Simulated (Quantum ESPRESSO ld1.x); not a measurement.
Q: Species: Cf+. Configuration: [Rn] 5f10.5 7s0.5 (fractional occupations, a model configuration). Method: scalar-relativistic Kohn-Sham, LDA (Slater exchange, Perdew-Wang correlation), spin-polarised, spherical densities, point nucleus; open shells are filled with parallel spins first; computed with ld1.x of Quantum ESPRESSO 7.5. Some entries of the table are withheld. Estimate them.

| orbital | occ. | eigenvalue (eV) | <r> (bohr) |
|---|---|---|---|
| 1s up | 1 | -135741 | 0.01237 |
| 1s down | 1 | -135741 | 0.01237 |
| 2s up | 1 | -26017.0 | 0.05192 |
| 2s down | 1 | -26017.0 | 0.05192 |
| 2p up | 3 | -21065.2 | 0.04937 |
| 2p down | 3 | -21065.2 | 0.04937 |
| 3s up | 1 | -6701.12 | 0.1342 |
| 3s down | 1 | -6700.69 | 0.1342 |
| 3p up | 3 | -5348.49 | 0.1401 |
| 3p down | 3 | -5348.05 | 0.1401 |
| 3d up | 5 | -4295.85 | 0.1279 |
| 3d down | 5 | -4295.49 | 0.1279 |
| 4s up | 1 | -1770.13 | 0.2888 |
| 4s down | 1 | -1769.81 | 0.2888 |
| 4p up | 3 | -1329.97 | 0.3142 |
| 4p down | 3 | -1329.68 | 0.3142 |
| 4d up | 5 | -929.585 | 0.3249 |
| 4d down | 5 | -929.264 | 0.3249 |
| 4f up | 7 | -519.230 | 0.3157 |
| 4f down | 7 | -518.785 | 0.3157 |
| 5s up | 1 | -406.883 | 0.5886 |
| 5s down | 1 | -405.552 | 0.5881 |
| 5p up | 3 | -266.539 | 0.6674 |
| 5p down | 3 | -264.890 | 0.6666 |
| 5d up | 5 | -131.027 | 0.7743 |
| 5d down | 5 | -129.135 | 0.7735 |
| 6s up | 1 | -61.6996 | (1) |
| 6s down | 1 | -59.9898 | (2) |
| 6p up | 3 | (3) | 1.668 |
| 6p down | 3 | (4) | 1.682 |
| 5f up | 7 | -9.2205 | 1.217 |
| 7s up | 0.5 | -9.1738 | 3.596 |
| 7s down | 0 | -8.5655 | 3.659 |
| 5f down | 3.5 | -7.4359 | 1.248 |

A: 
(1) 6s up <r> (bohr): 1.303
(2) 6s down <r> (bohr): 1.309
(3) 6p up eigenvalue (eV): -29.6908
(4) 6p down eigenvalue (eV): -28.4169

Run time: the calculation behind this took 1 s of wall time on one thread (processor not recorded).
